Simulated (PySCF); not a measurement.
PySCF input file for Al(H)(F)2(SH2) (AlF2H3S), SMILES S.[F][AlH][F] (of its parts, which are bonded in the computed structure), neutral, multiplicity 1, PBE/def2-TZVPD. Geometry optimised at TPSSh-D3(BJ)/def2-SVP.

```python
import numpy as np
from pyscf import gto, scf, dft, lo
from pyscf.data import radii
from pyscf.prop.polarizability import rks as pol

mol = gto.M(
    atom='''
    Al    0.82001435    0.46206348   -0.00000000
    H     1.02669861    2.01812414   -0.00000000
    F     1.05096214   -0.41204059    1.41650010
    F     1.05096213   -0.41204059   -1.41650010
    S    -1.71639372    0.06809762    0.00000000
    H    -1.57095204   -0.84889034    0.98558505
    H    -1.57095205   -0.84889034   -0.98558504
    ''',
    basis='def2-TZVPD',
    charge=0,
    spin=0,
    symmetry=True,
    max_memory=1600,
    verbose=4,
)
mf = dft.RKS(mol, xc='pbe').density_fit(auxbasis='def2-universal-jkfit')
mf.grids.level = 3
mf.conv_tol = 1e-10
mf.max_cycle = 100
mf.kernel()
mf.analyze()

# [left out here: the lines that compute and print the populations, bond orders and multipoles]
```

It prints:

```
PySCF version 2.14.0

[INPUT] verbose = 4
[INPUT] num. atoms = 7
[INPUT] num. electrons = 50
[INPUT] charge = 0
[INPUT] spin (= nelec alpha-beta = 2S) = 0
[INPUT] symmetry True subgroup None
[INPUT] Mole.unit = angstrom
[INPUT] Symbol           X                Y                Z      unit          X                Y                Z       unit  Magmom
[INPUT]  1 Al     0.820014350000   0.462063480000   0.000000000000 AA    1.549602539713   0.873173429363   0.000000000000 Bohr   0.0
[INPUT]  2 H      1.026698610000   2.018124140000   0.000000000000 AA    1.940179185372   3.813701909973   0.000000000000 Bohr   0.0
[INPUT]  3 F      1.050962140000  -0.412040590000   1.416500100000 AA    1.986030611887  -0.778643867304   2.676797244419 Bohr   0.0
[INPUT]  4 F      1.050962130000  -0.412040590000  -1.416500100000 AA    1.986030592990  -0.778643867304  -2.676797244419 Bohr   0.0
[INPUT]  5 S     -1.716393720000   0.068097620000   0.000000000000 AA   -3.243514052723   0.128685851535   0.000000000000 Bohr   0.0
[INPUT]  6 H     -1.570952040000  -0.848890340000   0.985585050000 AA   -2.968669110427  -1.604170252389   1.862485816966 Bohr   0.0
[INPUT]  7 H     -1.570952050000  -0.848890340000  -0.985585040000 AA   -2.968669129324  -1.604170252389  -1.862485798069 Bohr   0.0

nuclear repulsion = 214.412896268851
point group symmetry = Cs
symmetry origin: [-7.55890426e-10 -3.55271368e-17  3.77945213e-10]
symmetry axis x: [ 1.00000000e+00 -1.54785222e-09  2.78398582e-09]
symmetry axis y: [-1.54785222e-09 -1.00000000e+00 -3.18660138e-10]
symmetry axis z: [-2.78398582e-09 -3.18660039e-10  1.00000000e+00]
num. orbitals of irrep A' = 116
num. orbitals of irrep A" = 80
number of shells = 74
number of NR pGTOs = 284
number of NR cGTOs = 196
basis = def2-TZVPD
ecp = {}


[settings echo left out]
init E= -841.836275440614
HOMO (A') = -0.310076043999737  LUMO (A') = -0.0597520812271892  gap/eV = 6.81166
cycle= 1 E= -841.741232193433  delta_E= 0.095  |g|= 0.943  |ddm|= 2.15
HOMO (A") = -0.137173358582713  LUMO (A") = -0.0771694838732984  gap/eV = 1.63279
cycle= 2 E= -840.881483118631  delta_E= 0.86  |g|= 2.49  |ddm|= 1.77
HOMO (A') = -0.261146609833836  LUMO (A") = -0.0676924569448545  gap/eV = 5.26416
cycle= 3 E= -841.882994400002  delta_E=   -1  |g|= 0.0944  |ddm|= 1.32
HOMO (A') = -0.284038016896378  LUMO (A") = -0.0752163660817615  gap/eV = 5.68233
cycle= 4 E= -841.884636965249  delta_E= -0.00164  |g|= 0.0722  |ddm|= 0.154
HOMO (A') = -0.278300712130279  LUMO (A") = -0.0707173650215722  gap/eV = 5.64863
cycle= 5 E= -841.885974665828  delta_E= -0.00134  |g|= 0.0175  |ddm|= 0.0638
HOMO (A') = -0.276726413990979  LUMO (A") = -0.071351251804181  gap/eV = 5.58854
cycle= 6 E= -841.886040217569  delta_E= -6.56e-05  |g|= 0.00415  |ddm|= 0.013
HOMO (A') = -0.276950367730626  LUMO (A") = -0.0711429091455358  gap/eV = 5.60031
cycle= 7 E= -841.886043733755  delta_E= -3.52e-06  |g|= 0.000822  |ddm|= 0.00327
HOMO (A') = -0.276968010119569  LUMO (A") = -0.0711603907937999  gap/eV = 5.60031
cycle= 8 E= -841.886043896625  delta_E= -1.63e-07  |g|= 0.000233  |ddm|= 0.000706
HOMO (A') = -0.276976148755831  LUMO (A") = -0.0711659984843607  gap/eV = 5.60038
cycle= 9 E= -841.886043913101  delta_E= -1.65e-08  |g|= 2.82e-05  |ddm|= 0.000219
HOMO (A') = -0.276970238408944  LUMO (A") = -0.0711664150231606  gap/eV = 5.60021
cycle= 10 E= -841.886043913275  delta_E= -1.73e-10  |g|= 1.16e-05  |ddm|= 4.02e-05
HOMO (A') = -0.27697161782643  LUMO (A") = -0.0711659786385503  gap/eV = 5.60026
cycle= 11 E= -841.886043913302  delta_E= -2.71e-11  |g|= 5.66e-07  |ddm|= 1.08e-05
HOMO (A') = -0.276971512325864  LUMO (A") = -0.0711660321867456  gap/eV = 5.60025
Extra cycle  E= -841.886043913304  delta_E= -2.27e-12  |g|= 6.6e-07  |ddm|= 1.27e-06
converged SCF energy = -841.886043913304
**** SCF Summaries ****
Total Energy =                        -841.886043913303865
Nuclear Repulsion Energy =             214.412896268850830
One-electron Energy =                -1596.082487456761100
Two-electron Energy =                  539.783547274606462
Two-electron Coulomb Energy =          605.735892848620097
DFT Exchange-Correlation Energy =      -65.952345574013606
HOMO-LUMO gap [eV] =                     5.600252365096999
Wave-function symmetry = A'
occupancy for each irrep:     A'   A"
                              17    8
**** MO energy ****
MO #1 (A' #1), energy= -88.1180347672894 occ= 2
MO #2 (A' #2), energy= -55.3769265130749 occ= 2
MO #3 (A' #3), energy= -24.2066713610422 occ= 2
MO #4 (A" #1), energy= -24.2066693557784 occ= 2
MO #5 (A' #4), energy= -7.74580333329995 occ= 2
MO #6 (A" #2), energy= -5.76675932863906 occ= 2
MO #7 (A' #5), energy= -5.76348803635126 occ= 2
MO #8 (A' #6), energy= -5.75832347951695 occ= 2
MO #9 (A' #7), energy= -3.93536151223242 occ= 2
MO #10 (A' #8), energy= -2.54155057068414 occ= 2
MO #11 (A" #3), energy= -2.53644135581342 occ= 2
MO #12 (A' #9), energy= -2.53431770088921 occ= 2
MO #13 (A' #10), energy= -1.03022724491116 occ= 2
[...]
pop of  0 Al 5py          0.00061
pop of  0 Al 5pz          0.00034
pop of  0 Al 6px          0.00017
pop of  0 Al 6py          0.00050
pop of  0 Al 6pz          0.00083
pop of  0 Al 3dxy         0.00386
pop of  0 Al 3dyz         0.00589
pop of  0 Al 3dz^2        0.01048
pop of  0 Al 3dxz         0.01036
pop of  0 Al 3dx2-y2      0.00671
pop of  0 Al 4dxy         0.00029
pop of  0 Al 4dyz         0.00113
pop of  0 Al 4dz^2        0.00114
pop of  0 Al 4dxz         0.00034
pop of  0 Al 4dx2-y2      0.00085
pop of  0 Al 5dxy         0.00099
pop of  0 Al 5dyz         0.00190
pop of  0 Al 5dz^2        0.00220
pop of  0 Al 5dxz         0.00172
pop of  0 Al 5dx2-y2      0.00153
pop of  0 Al 4f-3         0.00074
pop of  0 Al 4f-2         0.00064
pop of  0 Al 4f-1         0.00066
pop of  0 Al 4f+0         0.00153
pop of  0 Al 4f+1         0.00080
pop of  0 Al 4f+2         0.00032
pop of  0 Al 4f+3         0.00038
pop of  1 H 1s            1.15529
pop of  1 H 2s            0.00173
pop of  1 H 3s            0.00114
pop of  1 H 2px           0.00048
pop of  1 H 2py           0.00234
pop of  1 H 2pz           0.00042
pop of  1 H 3px           0.00068
pop of  1 H 3py           0.00097
pop of  1 H 3pz           0.00055
pop of  2 F 1s            1.99995
pop of  2 F 2s            1.84420
pop of  2 F 3s            0.00214
pop of  2 F 4s            0.00076
pop of  2 F 5s            0.00087
pop of  2 F 6s            0.00054
pop of  2 F 2px           1.91234
pop of  2 F 2py           1.90134
pop of  2 F 2pz           1.87057
pop of  2 F 3px           0.00322
pop of  2 F 3py           0.00366
pop of  2 F 3pz           0.00182
pop of  2 F 4px           0.00051
pop of  2 F 4py           0.00065
pop of  2 F 4pz           0.00085
pop of  2 F 5px           0.00125
pop of  2 F 5py           0.00088
pop of  2 F 5pz           0.00067
pop of  2 F 3dxy          0.00049
pop of  2 F 3dyz          0.00232
pop of  2 F 3dz^2         0.00189
pop of  2 F 3dxz          0.00115
pop of  2 F 3dx2-y2       0.00050
pop of  2 F 4dxy          0.00026
pop of  2 F 4dyz          0.00082
pop of  2 F 4dz^2         0.00067
pop of  2 F 4dxz          0.00041
pop of  2 F 4dx2-y2       0.00027
pop of  2 F 5dxy          0.00017
pop of  2 F 5dyz          0.00019
pop of  2 F 5dz^2         0.00037
pop of  2 F 5dxz          0.00010
pop of  2 F 5dx2-y2       0.00032
pop of  2 F 4f-3          0.00000
pop of  2 F 4f-2          0.00002
pop of  2 F 4f-1          0.00006
pop of  2 F 4f+0          0.00003
pop of  2 F 4f+1          0.00001
pop of  2 F 4f+2          0.00002
pop of  2 F 4f+3          0.00000
pop of  3 F 1s            1.99995
pop of  3 F 2s            1.84420
pop of  3 F 3s            0.00214
pop of  3 F 4s            0.00076
pop of  3 F 5s            0.00087
pop of  3 F 6s            0.00054
pop of  3 F 2px           1.91234
pop of  3 F 2py           1.90134
pop of  3 F 2pz           1.87057
pop of  3 F 3px           0.00322
pop of  3 F 3py           0.00366
pop of  3 F 3pz           0.00182
pop of  3 F 4px           0.00051
pop of  3 F 4py           0.00065
pop of  3 F 4pz           0.00085
pop of  3 F 5px           0.00125
pop of  3 F 5py           0.00088
pop of  3 F 5pz           0.00067
pop of  3 F 3dxy          0.00049
pop of  3 F 3dyz          0.00232
pop of  3 F 3dz^2         0.00189
pop of  3 F 3dxz          0.00115
pop of  3 F 3dx2-y2       0.00050
pop of  3 F 4dxy          0.00026
pop of  3 F 4dyz          0.00082
pop of  3 F 4dz^2         0.00067
pop of  3 F 4dxz          0.00041
pop of  3 F 4dx2-y2       0.00027
pop of  3 F 5dxy          0.00017
pop of  3 F 5dyz          0.00019
pop of  3 F 5dz^2         0.00037
pop of  3 F 5dxz          0.00010
pop of  3 F 5dx2-y2       0.00032
pop of  3 F 4f-3          0.00000
pop of  3 F 4f-2          0.00002
pop of  3 F 4f-1          0.00006
pop of  3 F 4f+0          0.00003
pop of  3 F 4f+1          0.00001
pop of  3 F 4f+2          0.00002
pop of  3 F 4f+3          0.00000
pop of  4 S 1s            1.99999
pop of  4 S 2s            1.99960
pop of  4 S 3s            1.67665
pop of  4 S 4s            0.00150
pop of  4 S 5s            0.00080
pop of  4 S 6s            0.00033
pop of  4 S 2px           1.99987
pop of  4 S 2py           1.99984
pop of  4 S 2pz           1.99980
pop of  4 S 3px           1.79862
pop of  4 S 3py           1.39574
pop of  4 S 3pz           1.09223
pop of  4 S 4px           0.00098
pop of  4 S 4py           0.00517
pop of  4 S 4pz           0.01140
pop of  4 S 5px           0.00049
pop of  4 S 5py           0.00026
pop of  4 S 5pz           0.00051
pop of  4 S 6px           0.00015
pop of  4 S 6py           0.00016
pop of  4 S 6pz           0.00010
pop of  4 S 7px           0.00008
pop of  4 S 7py           0.00009
pop of  4 S 7pz           0.00010
pop of  4 S 3dxy          0.00352
pop of  4 S 3dyz          0.01343
pop of  4 S 3dz^2         0.00137
pop of  4 S 3dxz          0.00255
pop of  4 S 3dx2-y2       0.00873
pop of  4 S 4dxy          0.00037
pop of  4 S 4dyz          0.00131
pop of  4 S 4dz^2         0.00056
pop of  4 S 4dxz          0.00062
pop of  4 S 4dx2-y2       0.00053
pop of  4 S 5dxy          0.00014
pop of  4 S 5dyz          0.00006
pop of  4 S 5dz^2         0.00013
pop of  4 S 5dxz          0.00025
pop of  4 S 5dx2-y2       0.00018
pop of  4 S 4f-3          0.00021
pop of  4 S 4f-2          0.00001
pop of  4 S 4f-1          0.00074
pop of  4 S 4f+0          0.00004
pop of  4 S 4f+1          0.00005
pop of  4 S 4f+2          0.00015
pop of  4 S 4f+3          0.00004
pop of  5 H 1s            0.83256
pop of  5 H 2s            0.00731
pop of  5 H 3s            0.00183
pop of  5 H 2px           0.00107
pop of  5 H 2py           0.00160
pop of  5 H 2pz           0.00275
pop of  5 H 3px           0.00085
pop of  5 H 3py           0.00097
pop of  5 H 3pz           0.00049
pop of  6 H 1s            0.83256
pop of  6 H 2s            0.00731
pop of  6 H 3s            0.00183
pop of  6 H 2px           0.00107
pop of  6 H 2py           0.00160
pop of  6 H 2pz           0.00275
pop of  6 H 3px           0.00085
pop of  6 H 3py           0.00097
pop of  6 H 3pz           0.00049
 [note: PySCF takes these on meta-Lowdin orbitals]
 ** Mulliken atomic charges  **
charge of    0Al =      0.99442
charge of    1H =     -0.16359
charge of    2F =     -0.55626
charge of    3F =     -0.55626
charge of    4S =     -0.01945
charge of    5H =      0.15057
charge of    6H =      0.15057
Dipole moment(X, Y, Z, Debye): -3.59427, -0.21637,  0.00000
Mulliken charges [ 0.5254 -0.0792 -0.3183 -0.3183 -0.3494  0.2699  0.2699] spin [0. 0. 0. 0. 0. 0. 0.]
lowdin charges [ 0.0936 -0.0705 -0.2349 -0.2349  0.6759 -0.1146 -0.1146] spin [0. 0. 0. 0. 0. 0. 0.]
meta_lowdin charges [ 0.9944 -0.1636 -0.5563 -0.5563 -0.0195  0.1506  0.1506] spin [0. 0. 0. 0. 0. 0. 0.]
IAO charges [ 1.1161 -0.2308 -0.5815 -0.5815 -0.0217  0.1498  0.1498] spin [0. 0. 0. 0. 0. 0. 0.]
bond order Al1-H2: Mayer 0.952, Wiberg (Lowdin) 0.790
bond order Al1-F3: Mayer 1.007, Wiberg (Lowdin) 1.683
bond order H2-F3: Mayer 0.009, Wiberg (Lowdin) 0.127
bond order Al1-F4: Mayer 1.007, Wiberg (Lowdin) 1.683
bond order H2-F4: Mayer 0.009, Wiberg (Lowdin) 0.127
bond order F3-F4: Mayer 0.015, Wiberg (Lowdin) 0.156
bond order Al1-S5: Mayer 0.366, Wiberg (Lowdin) 0.757
bond order H2-S5: Mayer 0.018, Wiberg (Lowdin) 0.111
bond order F3-S5: Mayer 0.021, Wiberg (Lowdin) 0.166
bond order F4-S5: Mayer 0.021, Wiberg (Lowdin) 0.166
bond order Al1-H6: Mayer 0.006, Wiberg (Lowdin) 0.102
bond order S5-H6: Mayer 0.883, Wiberg (Lowdin) 1.271
bond order Al1-H7: Mayer 0.006, Wiberg (Lowdin) 0.102
bond order S5-H7: Mayer 0.883, Wiberg (Lowdin) 1.271
bond order H6-H7: Mayer 0.011, Wiberg (Lowdin) 0.152
dipole / D [-3.5943 -0.2164  0.    ] traceless quadrupole (Buckingham) / D A [[ 4.5308  4.2542 -0.    ]
 [ 4.2542 -0.3079 -0.    ]
 [-0.     -0.     -4.2229]]
ESP charges [ 1.0189 -0.2864 -0.473  -0.473  -0.1663  0.19    0.19  ]
Isotropic polarizability 51.0962752611
Polarizability anisotropy 10.424494852
 [note: both in bohr^3; PySCF takes this anisotropy from the diagonal elements only (57.94, 48.74, 46.61) and leaves out xy = 4.03, so the true, axis-independent anisotropy is larger]
```

The run converged.

Cost: around 40 core-seconds (rough).
